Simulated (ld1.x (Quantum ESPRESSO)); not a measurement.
# Pseudopotential generation for uranium (U): PAW, PW91, scalar-relativistic.

ld1.x (Quantum ESPRESSO) 7.5 was run on this input:

```
&input
   title='U', zed=92., rel=1, dft='PW91', iswitch=3,
   config='[Rn] 5f3 6d1 7s1.75 7p0.25',
   nld=4, rlderiv=2.90, eminld=-6.0, emaxld=5.0, deld=0.02
 /
 &inputp
   pseudotype=3, lpaw=.true., tm=.true., lloc=-1, rcloc=1.15,
   nlcc=.true.,
   which_augfun='PSQ', rmatch_augfun=1.05,
   file_pseudopw='U.UPF', file_wfcaegen='ae.wfc', file_wfcncgen='nc.wfc', file_beta='beta', file_chi='chi', file_wfcusgen='us.wfc'
 /
8
6S  1  0   2.00   0.00  1.85  1.95  0.0
7S  2  0   1.75   0.00  1.85  1.95  0.0
6P  2  1   6.00   0.00  2.35  2.45  0.0
7P  3  1   0.25   0.00  2.35  2.45  0.0
6D  3  2   1.00   0.00  1.90  2.65  0.0
6D  3  2   0.00   0.35  1.90  2.65  0.0
5F  4  3   3.00   0.00  0.90  1.15  0.0
5F  4  3   0.00   1.15  0.90  1.15  0.0
 &test
   configts(1)='5f3 6s2 6p6 6d1 7s1.75 7p0.25'
 /
```

Command:

```bash
ld1.x < U.in > U.out
```

Resulting log (shortened: banner, matrices, multipoles, cross overlaps and the repeated all-electron block are left out):

```
Program LD1 v.7.5
     --------------------------- All-electron run ----------------------------

     U
     scalar relativistic calculation

     atomic number is 92.00
     dft =PW91   lsd =0 sic =0 latt =0  beta=0.20 tr2=1.0E-14
     Exchange-correlation= PW91
                           (   1   4   2   2   0   0   0)
     mesh =1291 r(mesh) =  99.80432 a.u. xmin = -7.00 dx = 0.01250
     1 Ry =  13.60569312 eV, c = 137.03599908

     n l     nl                  e(Ry)          e(Ha)          e(eV)
     1 0     1S 1( 2.00)     -8534.6252     -4267.3126   -116119.4913
     2 0     2S 1( 2.00)     -1595.7781      -797.8890    -21711.6669
     2 1     2P 1( 6.00)     -1324.8161      -662.4081    -18025.0415
     3 0     3S 1( 2.00)      -402.9224      -201.4612     -5482.0383
     3 1     3P 1( 6.00)      -327.7495      -163.8747     -4459.2590
     4 0     4S 1( 2.00)      -102.6970       -51.3485     -1397.2637
     4 1     4P 1( 6.00)       -78.1559       -39.0780     -1063.3652
     3 2     3D 1(10.00)      -262.7693      -131.3846     -3575.1582
     5 0     5S 1( 2.00)       -22.8395       -11.4197      -310.7467
     5 1     5P 1( 6.00)       -15.2604        -7.6302      -207.6289
     4 2     4D 1(10.00)       -53.5329       -26.7665      -728.3526
     6 0     6S 1( 2.00)        -3.5489        -1.7744       -48.2846
     5 2     5D 1(10.00)        -7.3040        -3.6520       -99.3756
     4 3     4F 1(14.00)       -27.4333       -13.7166      -373.2485
     6 1     6P 1( 6.00)        -1.7377        -0.8688       -23.6424
     5 3     5F 1( 3.00)        -0.2747        -0.1374        -3.7380
     6 2     6D 1( 1.00)        -0.1950        -0.0975        -2.6525
     7 0     7S 1( 1.75)        -0.3315        -0.1657        -4.5098
     7 1     7P 1( 0.25)        -0.0997        -0.0499        -1.3571

     final scf error:  3.4E-15 reached in  31 iterations

     Etot =  -55962.593541 Ry,  -27981.296770 Ha, -761409.874081 eV

     Ekin =   65907.910083 Ry,   32953.955042 Ha,  896722.798972 eV
     Encl = -141744.138208 Ry,  -70872.069104 Ha,-1928527.246447 eV
     Eh   =   20821.795323 Ry,   10410.897661 Ha,  283294.957429 eV
     Exc  =    -948.160738 Ry,    -474.080369 Ha,  -12900.384036 eV

     normalization and overlap integrals

     s(1S/1S) =  1.000000  <r> =   0.0136  <r2> =    0.0003  r(max) =   0.0082
     s(2S/2S) =  1.000000  <r> =   0.0573  <r2> =    0.0039  r(max) =   0.0481
     s(2P/2P) =  1.000000  <r> =   0.0534  <r2> =    0.0035  r(max) =   0.0414
     s(3S/3S) =  1.000000  <r> =   0.1478  <r2> =    0.0250  r(max) =   0.1358
     s(3P/3P) =  1.000000  <r> =   0.1521  <r2> =    0.0269  r(max) =   0.1392
     s(4S/4S) =  1.000000  <r> =   0.3201  <r2> =    0.1156  r(max) =   0.3060
     s(4P/4P) =  1.000000  <r> =   0.3449  <r2> =    0.1351  r(max) =   0.3257
     s(3D/3D) =  1.000000  <r> =   0.1383  <r2> =    0.0224  r(max) =   0.1140
     s(5S/5S) =  1.000000  <r> =   0.6668  <r2> =    0.4967  r(max) =   0.6317
     s(5P/5P) =  1.000000  <r> =   0.7512  <r2> =    0.6331  r(max) =   0.7070
     s(4D/4D) =  1.000000  <r> =   0.3580  <r2> =    0.1474  r(max) =   0.3298
     s(6S/6S) =  1.000000  <r> =   1.4705  <r2> =    2.4151  r(max) =   1.3542
     s(5D/5D) =  1.000000  <r> =   0.8832  <r2> =    0.8857  r(max) =   0.8011
     s(4F/4F) =  1.000000  <r> =   0.3546  <r2> =    0.1472  r(max) =   0.2839
     s(6P/6P) =  1.000000  <r> =   1.8192  <r2> =    3.7269  r(max) =   1.6132
     s(5F/5F) =  1.000000  <r> =   1.4950  <r2> =    2.8356  r(max) =   1.0547
     s(6D/6D) =  1.000000  <r> =   3.2398  <r2> =   12.6083  r(max) =   2.4066
     s(7S/7S) =  1.000000  <r> =   4.0268  <r2> =   18.3386  r(max) =   3.4581
     s(7P/7P) =  1.000000  <r> =   6.1676  <r2> =   43.9869  r(max) =   4.9072

     ------------------------ End of All-electron run ------------------------

     --------------------- Generating PAW atomic setup --------------------

      Generating local potential from pseudized AE potential:
      Matching radius rcloc =   1.1500

      Local pseudo, rcloc= 1.137 Estimated cut-off energy=    19.25 Ry

      Computing core charge for nlcc:

       r > 1.14 : true rho core
       r < 1.14 : rho core = a sin(br)/r    a=  20.77  b=   2.36

      Integrated core pseudo-charge :  12.96
      Wfc-us  6S rcutus= 1.970  Estimated cut-off energy=    13.65 Ry
      Wfc-us  7S rcutus= 1.970  Estimated cut-off energy=    25.03 Ry
      Wfc-us  6P rcutus= 2.468  Estimated cut-off energy=    13.74 Ry
      Wfc-us  7P rcutus= 2.468  Estimated cut-off energy=    23.50 Ry
      Wfc-us  6D rcutus= 2.660  Estimated cut-off energy=    15.85 Ry
      Wfc-us  6D rcutus= 2.660  Estimated cut-off energy=    17.17 Ry
      Wfc-us  5F rcutus= 1.137  Estimated cut-off energy=   118.44 Ry
      Wfc-us  5F rcutus= 1.137  Estimated cut-off energy=   121.68 Ry

     Required augmentation: PSQ   radius:    1.050000

     Q pseudized with Bessel functions
     Expected ecutrho=     531.3612 due to l1=  3   l2=  3

     Estimated PAW energy =-1032.306615 Ryd

     ------------------- End of pseudopotential generation -------------------

     Computing logarithmic derivative in   2.88487
     Computing logarithmic derivative in   2.88487
     Computing the partial wave expansion
     R is outside the sphere for l=    0 j= 0.00
     R is outside the sphere for l=    0 j= 0.00
     R is outside the sphere for l=    1 j= 0.00
     R is outside the sphere for l=    1 j= 0.00
     R is outside the sphere for l=    2 j= 0.00
     R is outside the sphere for l=    2 j= 0.00
     R is outside the sphere for l=    3 j= 0.00
     R is outside the sphere for l=    3 j= 0.00

     ---------------------- Testing the pseudopotential ----------------------

     U
     scalar relativistic calculation

     atomic number is 92.00   valence charge is 14.00
     dft = SLA  PW   GGX  GGC   lsd =0 sic =0 latt =0  beta=0.20 tr2=1.0E-14
     mesh =1291 r(mesh) =  99.80432 xmin = -7.00 dx = 0.01250

     n l     nl             e AE (Ry)        e PS (Ry)    De AE-PS (Ry)
     4 3     5F   1( 3.00)       -0.27474       -0.27463       -0.00010
     1 0     6S   1( 2.00)       -3.54886       -3.54883       -0.00002
     2 1     6P   1( 6.00)       -1.73769       -1.73767       -0.00001
     3 2     6D   1( 1.00)       -0.19496       -0.19495       -0.00000
     2 0     7S   1( 1.75)       -0.33147       -0.33146       -0.00001
     3 1     7P   1( 0.25)       -0.09975       -0.09974       -0.00000

     eps = 1.6E-15  iter = 80

     Etot =  -55962.593541 Ry,  -27981.296770 Ha, -761409.874081 eV
     Etotps = -1032.306376 Ry,    -516.153188 Ha,  -14045.243755 eV

     Ekin =     212.036208 Ry,     106.018104 Ha,    2884.899574 eV
     Encl =    -383.177777 Ry,    -191.588889 Ha,   -5213.399249 eV
     Ehrt =      86.996062 Ry,      43.498031 Ha,    1183.641722 eV
     Ecxc =    -948.160868 Ry,    -474.080434 Ha,  -12900.385802 eV
     (Ecc =     -24.369734 Ry,     -12.184867 Ha,    -331.567119 eV)

     ---------------------- End of pseudopotential test ----------------------
```

Note: ghost states, extra bound levels that the all-electron valence spectrum of the same l lacks: s at -994.3 eV, p at -105.0 eV, d at -26.8 eV. A true bound ghost makes a file unfit for plane-wave use.

Generation and configuration tests took about 4.6 s on one core of a shared server CPU.
